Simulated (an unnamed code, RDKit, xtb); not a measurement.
System: [(E)-pent-2-en-3-yl]silane, C5H12Si, charge 0, multiplicity 1. SMILES: C/C=C(/[SiH3])CC

Atoms: C1, C2, C3, Si4, C5, C6, H7, H8, H9, H10, H11, H12, H13, H14, H15, H16, H17, H18. Bonds: C1-C2, C1-H7, C1-H8, C1-H9, C2-C3, C2-H10, C3-Si4, C3-C5, Si4-H11, Si4-H12, Si4-H13, C5-C6, C5-H14, C5-H15, C6-H16, C6-H17, C6-H18.

Optimised bond lengths (Å) and angles (degrees) at several levels: GFN-FF with xtb; MMFF94 with RDKit; UFF with RDKit; GFN1-xTB with xtb; GFN2-xTB with xtb; B3LYP-D3(BJ)/def2-TZVP with the unnamed code.

```
coordinate  GFN-FF  MMFF94    UFF  GFN1-xTB  GFN2-xTB  B3LYP-D3(BJ)/def2-TZVP
----------  ------  ------  -----  --------  --------  ----------------------
C1-C2        1.484   1.497  1.502     1.499     1.495                   1.498
C1-H7        1.091   1.092  1.109     1.089     1.086                   1.088
C1-H8        1.093   1.094  1.110     1.092     1.090                   1.094
C2-C3        1.325   1.351  1.349     1.348     1.332                   1.339
C2-H10       1.079   1.091  1.087     1.090     1.084                   1.087
C3-Si4       1.859   1.885  1.857     1.875     1.884                   1.865
C3-C5        1.489   1.516  1.513     1.527     1.508                   1.515
Si4-H11      1.467   1.484  1.470     1.453     1.467                   1.486
C2-C1-H7     112.0   113.5  110.5     112.7     112.6                   113.0
C2-C1-H8     111.2   109.8  110.2     109.7     109.9                   110.6
C2-C1-H9     111.3   109.5  109.5     109.5     109.6                   110.3
H7-C1-H8     107.2   108.3  109.9     108.8     108.8                   108.3
H7-C1-H9     107.2   107.5  108.3     108.5     108.4                   107.9
```
